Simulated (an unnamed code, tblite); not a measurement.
Forces on trans-MnCl2(en)2 (C₄H₁₆Cl₂MnN₄) at its PBE-D4/def2-SVP geometry. Charge 0, multiplicity 6.

The xTB rows come from tblite. Single mean-field runs in def2-TZVP are fitted with def2-universal-jkfit.

GFN1-xTB (tblite), largest force 0.82 eV/Å:

```xyz
27
positions Å, forces eV/Å
C    -2.415    1.002    1.631   -0.461   -0.175   -0.165
C    -1.777   -0.074    2.515    0.201    0.239    0.421
C     2.046   -1.224   -1.950   -0.206   -0.217   -0.430
C     2.148    0.285   -2.192    0.464    0.163    0.170
Cl    1.674    0.999    1.474   -0.272   -0.166   -0.247
Cl   -1.677   -0.981   -1.481    0.273    0.163    0.249
Mn   -0.001    0.009   -0.003   -0.001    0.004   -0.001
N    -1.396    1.657    0.803    0.284    0.485    0.109
N    -1.116   -1.091    1.689   -0.211   -0.505   -0.200
N     1.654   -1.496   -0.563    0.338   -0.102    0.464
N     0.858    0.935   -1.931   -0.414    0.128   -0.374
H    -0.709    2.180    1.369   -0.694   -0.339   -0.278
H    -1.824    2.294    0.120    0.193   -0.415    0.531
H    -2.984    1.708    2.282    0.444   -0.152   -0.381
H    -3.141    0.523    0.939    0.308    0.231    0.307
H    -0.993    0.392    3.150   -0.351   -0.221   -0.263
H    -2.559   -0.488    3.194    0.402   -0.032   -0.451
H    -1.786   -1.617    1.105    0.341    0.407    0.623
H    -0.581   -1.750    2.267   -0.431    0.464   -0.294
H     2.369   -1.185    0.115   -0.363   -0.301   -0.668
H     1.463   -2.494   -0.418    0.200    0.641   -0.188
H     3.012   -1.699   -2.243   -0.429    0.164    0.394
H     1.252   -1.646   -2.603    0.363    0.166    0.286
H     2.884    0.721   -1.482   -0.320   -0.177   -0.330
H     2.533    0.456   -3.225   -0.417    0.026    0.436
H     0.125    0.628   -2.590    0.720    0.220    0.328
H     0.942    1.958   -1.972    0.038   -0.697   -0.046
```

GFN2-xTB (tblite), largest force 0.73 eV/Å:

```
C -0.414 0.037 -0.170
C 0.161 0.026 0.421
C -0.097 -0.336 -0.286
C 0.349 0.282 0.030
Cl -0.101 -0.064 -0.097
Cl 0.101 0.062 0.098
Mn -0.001 0.011 -0.004
N -0.308 0.636 0.180
N -0.301 -0.505 0.415
N 0.511 -0.507 0.024
N 0.097 0.371 -0.616
H -0.402 -0.165 -0.067
H 0.084 -0.201 0.347
H 0.326 -0.173 -0.267
H 0.335 0.180 0.294
H -0.328 -0.182 -0.301
H 0.295 0.038 -0.345
H 0.094 0.222 0.363
H -0.298 0.247 -0.136
H -0.108 -0.149 -0.393
H 0.173 0.349 -0.125
H -0.338 0.168 0.256
H 0.323 0.210 0.289
H -0.330 -0.208 -0.281
H -0.283 -0.029 0.355
H 0.420 0.080 0.103
H 0.041 -0.398 -0.086
```

PBE-D4/def2-TZVP (unnamed code), largest force 0.43 eV/Å:

```
C -0.401 -0.084 0.107
C -0.083 0.195 0.369
C 0.065 -0.112 -0.406
C 0.417 0.007 -0.074
Cl 0.044 0.017 0.025
Cl -0.042 -0.022 -0.022
Mn -0.001 0.003 -0.002
N 0.132 0.297 -0.068
N -0.001 -0.329 -0.085
N 0.100 -0.145 0.290
N -0.233 0.188 -0.141
H -0.222 -0.117 -0.127
H 0.103 -0.167 0.173
H 0.180 -0.180 -0.177
H 0.185 0.141 0.190
H -0.216 -0.134 -0.158
H 0.210 0.095 -0.207
H 0.137 0.124 0.203
H -0.131 0.173 -0.143
H -0.139 -0.112 -0.207
H 0.042 0.252 -0.043
H -0.258 0.135 0.108
H 0.224 0.101 0.172
H -0.192 -0.108 -0.203
H -0.132 -0.048 0.276
H 0.227 0.091 0.136
H -0.014 -0.259 0.014
```

Wall-clock times with 27 atoms in the input: PBE-D4/def2-TZVP single point in the unnamed code, 11 s on one NVIDIA H100 GPU, with 2 threads of AMD EPYC 7R13. The hosts and some GPUs were shared with other jobs. The unnamed code was a development build.
